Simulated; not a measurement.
Results of a calculation; reference values are marked as such.
Correlation energies from several functionals, in hartree. Species: Be+ [He] 2s1; La3+ [Xe]. Code: a radial shooting solver on a logarithmic mesh with Libxc functionals. Model: non-relativistic Kohn-Sham, exchange-only B88, spin-polarised, spherical densities, point nucleus. Every spin shell is full or empty, so the densities are truly spherical. Functionals are evaluated on that one density, not self-consistently.

[
 {"functional": "PW92", "Be+": "-0.17269", "La3+": "-5.3504"},
 {"functional": "VWN5", "Be+": "-0.17352", "La3+": "-5.3732"},
 {"functional": "PZ", "Be+": "-0.17190", "La3+": "-5.3513"},
 {"functional": "Wigner", "Be+": "-0.10846", "La3+": "-2.9081"},
 {"functional": "Chachiyo", "Be+": "-0.16928", "La3+": "-5.2838"},
 {"functional": "PW91", "Be+": "-0.061822", "La3+": "-3.2431"},
 {"functional": "revTPSS", "Be+": "-0.054850", "La3+": "-3.0348"},
 {"functional": "r2SCAN", "Be+": "-0.050313", "La3+": "-3.0102"},
 {"functional": "B95", "Be+": "-0.062044", "La3+": "-3.7023"}
]

Run times: of two timed runs behind this, the shorter took 0.12 s of wall time and the longer 0.31 s, on one thread (processor not recorded).
